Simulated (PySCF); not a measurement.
Compound: C₆H₉PS.
Atom-mapped SMILES: `[CH3:1][CH2:2][C:3]1=[CH:4][CH:5]=[CH:6][P@H:7]1=[S:8]`

Cartesian coordinates in Å at the GFN2-xTB level; atoms count from 1:
```xyz
17
C6H9PS angstrom
C      2.234   -0.483    0.503
C      1.373   -0.490   -0.756
C      0.011    0.035   -0.467
C     -0.772    0.823   -1.221
C     -2.075    1.128   -0.660
C     -2.322    0.594    0.545
P     -0.908   -0.419    1.043
S     -1.197   -2.288    1.442
H      1.745   -1.072    1.281
H      3.210   -0.920    0.304
H      2.375    0.533    0.867
H      1.278   -1.523   -1.108
H      1.839    0.095   -1.552
H     -0.482    1.214   -2.184
H     -2.775    1.745   -1.203
H     -3.232    0.688    1.111
H     -0.309    0.352    2.047
```

Definitions: NICS(0) = −σiso at the ring centroid; NICS(1) = −σiso and NICS(1)zz = −σzz at ±1 Å along the ring normal z. Level: GIAO PBE0/pcSseg-1 (PySCF, non-relativistic, gas phase) on the GFN2-xTB geometry, one conformer.

Ring bond lengths (Å), with Mayer bond orders in brackets: C3–C4 1.343 (1.78), C4–C5 1.452 (1.09), C5–C6 1.341 (1.78), C6–P7 1.809 (0.88), P7–C3 1.825 (0.82).

Problem. Give the NICS values of each ring in ppm.

Solution. 
```json
{"ring": "C3–C4–C5–C6–P7", "type": "5-membered ring with P; formal bonds 2 double, 3 single", "NICS(0)": "-0.2", "NICS(1), two faces": "-2.9 / -2.8", "NICS(1)zz, two faces": "-0.1 / 0.1", "rms pucker (Å)": "0.01", "centre to ring atoms, mean (Å)": "1.32"}
```

Problem. What can be read from them?

Solution. 
- C3–C4–C5–C6–P7: mean NICS(1)zz 0.0 ppm, near zero. P7 has four or more neighbours, and the NICS criterion for π rings isn't applied.

Problem. What is the mean of the two in-plane components of NICS at the second NICS(1) probe listed for ring C3–C4–C5–C6–P7, 1 Å off the ring?

Solution. The isotropic value is a third of the trace: (3 × -2.8 − (0.1))/2 = -4.2 ppm.

Problem. Give the inner angles of the rings and the Hirshfeld charges of the ring atoms.

Solution. 
- C3–C4–C5–C6–P7: C3 108.5° (-0.029 e), C4 115.5° (-0.046 e), C5 115.4° (-0.031 e), C6 109.1° (-0.102 e), P7 91.5° (+0.306 e); sum 539.9° against 540° for a flat convex ring.

The PBE0/pcSseg-1 NMR shielding run behind this (17 atoms in its input) took 63 s of wall time on one thread (processor not recorded).
